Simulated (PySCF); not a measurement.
Someone meant to run DF-MP2/def2-SVP in PySCF on C2H3O, charge -1, singlet, at a GFN2-xTB geometry.

Input for PySCF:
```python
from pyscf import gto, scf, mp

mol = gto.Mole()
mol.atom = '''
    C     0.12758253    0.83909514   -0.40587053
    O     0.01305692   -0.00449006    0.83668314
    C     0.01266963   -0.63253186   -0.40519283
    H    -0.93552180    1.24899715   -0.58229583
    H    -0.91341079   -1.19766682   -0.63989719
    H     0.90296421   -1.25478943   -0.60489199
'''
mol.basis = 'def2-svp'
mol.charge = -1
mol.verbose = 3
mol.build()

mf = scf.RHF(mol)
mf = mf.density_fit(auxbasis='def2-universal-jkfit')
mf.kernel()

pt = mp.MP2(mf, frozen=3)
pt.kernel()
print('E(MP2) = %.10f' % pt.e_corr)
```

The log (banner, timings and long lists left out):

```
converged SCF energy = -152.064180335077
E(DFRMP2) = -152.525411984816  E_corr = -0.461231649739048
E(SCS-DFRMP2) = -152.517888187544  E_corr = -0.453707852467525
E(MP2) = -0.4612316497
```

Task: Find the mistake and give the fix.

Result: pt.e_corr was printed as the total energy. The run ends without an error and prints the correlation energy, -0.46123 Eh, under the name of the total, which is -152.52541 Eh. Mend: pt.e_tot.
```diff
 pt.kernel()
-print('E(MP2) = %.10f' % pt.e_corr)
+print('E(MP2) = %.10f' % pt.e_tot)
```
